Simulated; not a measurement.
Ionisation ladder of plutonium, from Pu XXIII to Pu XLIV. Each ion is in the ground configuration listed by NIST, and IE = E(next ion) - E(this ion). Calculated with a radial shooting solver on a logarithmic mesh with Libxc functionals: non-relativistic Kohn-Sham, PBE, spin-polarised, spherical densities, point nucleus; open shells are filled with parallel spins first (spin-orbit coupling, left out, can overturn this in heavy ions); relativity is left out, which matters for an element this heavy.

species              configuration  E (hartree)  IE, Delta-SCF (eV)  -e(HOMO) (eV)     HOMO  <r> HOMO (bohr)  IE, NIST (eV)    kind  error (eV)
Pu XXIII             [Xe] 4f14 5d4  -26840.0908              574.26         559.42    5d up            0.748            575  theory        -0.7
Pu XXIV              [Xe] 4f14 5d3  -26818.9872              604.11         589.14    5d up            0.742            605  theory        -0.9
Pu XXV               [Xe] 4f14 5d2  -26796.7864              634.21         619.13    5d up            0.735            637  theory        -2.8
Pu XXVI              [Xe] 4f14 5d1  -26773.4795              664.51         649.33    5d up            0.728            668  theory        -3.5
Pu XXVII                 [Xe] 4f14  -26749.0593              798.11         782.22       5p            0.691            820  theory       -21.9
Pu XXVIII   [Kr] 4d10 4f14 5s2 5p5  -26719.7292              829.87         814.00  5p down            0.686            850  theory       -20.1
Pu XXIX     [Kr] 4d10 4f14 5s2 5p4  -26689.2321              861.57         845.73  5p down            0.681            890  theory       -28.4
Pu XXX      [Kr] 4d10 4f14 5s2 5p3  -26657.5702              901.53         885.16    5p up            0.677            930  theory       -28.5
Pu XXXI     [Kr] 4d10 4f14 5s2 5p2  -26624.4396              934.22         917.88    5p up            0.672           1030  theory       -95.8
Pu XXXII    [Kr] 4d10 4f14 5s2 5p1  -26590.1079              966.81         950.53    5p up            0.668           1070  theory      -103.2
Pu XXXIII       [Kr] 4d10 4f14 5s2  -26554.5782              1058.6         1041.8       5s            0.652           1180  theory      -121.4
Pu XXXIV        [Kr] 4d10 4f14 5s1  -26515.6770              1095.2         1078.3    5s up            0.648           1220  theory      -124.8
Pu XXXV             [Kr] 4d10 4f14  -26475.4310              1461.6         1428.8       4f            0.322           1340  theory      +121.6
Pu XXXVI            [Kr] 4d10 4f13  -26421.7195              1527.8         1494.5  4f down            0.319           1420  theory      +107.8
Pu XXXVII           [Kr] 4d10 4f12  -26365.5749              1595.0         1561.2  4f down            0.316           1500  theory       +95.0
Pu XXXVIII          [Kr] 4d10 4f11  -26306.9615              1663.1         1628.9  4f down            0.313           1580  theory       +83.1
Pu XXXIX            [Kr] 4d10 4f10  -26245.8448              1732.1         1697.4  4f down            0.310           1660  theory       +72.1
Pu XL                [Kr] 4d10 4f9  -26182.1909              1802.0         1766.9  4f down            0.307           1740  theory       +62.0
Pu XLI               [Kr] 4d10 4f8  -26115.9671              1872.8         1837.3  4f down            0.304           1820  theory       +52.8
Pu XLII              [Kr] 4d10 4f7  -26047.1418              1962.2         1925.7    4f up            0.300           1890  theory       +72.2
Pu XLIII             [Kr] 4d10 4f6  -25975.0307              2036.0         1998.9    4f up            0.298           1990  theory       +46.0
Pu XLIV              [Kr] 4d10 4f5  -25900.2106              2110.6         2073.1    4f up            0.295           2070  theory       +40.6

Reference values: NIST Atomic Spectra Database (exp. = measured, semi-emp. = semi-empirical, theory = theoretical value adopted there). The ionisation energy per charge of the ion left behind rises most, in proportion, at Pu XXXV ([Kr] 4d10 4f14), from 32.210 to 41.759 eV. Relativity is left out here, which matters for elements this heavy. Open shells are spherical and high-spin; term and fine-structure splittings are not resolved.

Run times: 23 timed runs behind this took 0.16 to 0.23 s of wall time each (median 0.18 s), on one thread (processor not recorded).
